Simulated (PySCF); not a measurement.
How methods differ on the ionisation energy of Np⁶⁹⁺

Np⁶⁹⁺ [Ar] 3d6 (5D) → Np⁷⁰⁺ [Ar] 3d5 (6S), as a difference of total energies. Computed with PySCF 2.14 in an even-tempered Gaussian basis (17 s from 22 bohr⁻², ratio 2.5; 13 p from 29 bohr⁻², ratio 2.5; 7 d from 29 bohr⁻², ratio 2.5; 4 f from 110 bohr⁻², ratio 2.7; 3 g from 160 bohr⁻², ratio 2.7), with scalar relativity by spin-free X2C-1e. Correlated levels: outer shells: [Ne] frozen; virtual orbitals above 40 to 60 times the deepest correlated orbital energy dropped. The calculations carry no spin-orbit coupling.

```tsv
method	ionisation energy (eV)
UHF	8376.4
MP2 (outer shells)	8377.7
SCS-MP2 (outer shells)	8377.9
CCSD (outer shells)	8377.6
CCSD(T) (outer shells)	8377.6
```

Spin-orbit coupling is strong in these open shells (close to jj coupling). The scalar numbers leave it out and a first-order estimate fails, so it can dominate the gap to the real levels.

Breit and QED terms and the two-electron picture change are absent.

For comparison: 8310 ± 50 eV (theoretical estimate listed by NIST; NIST Atomic Spectra Database, ionization energies).
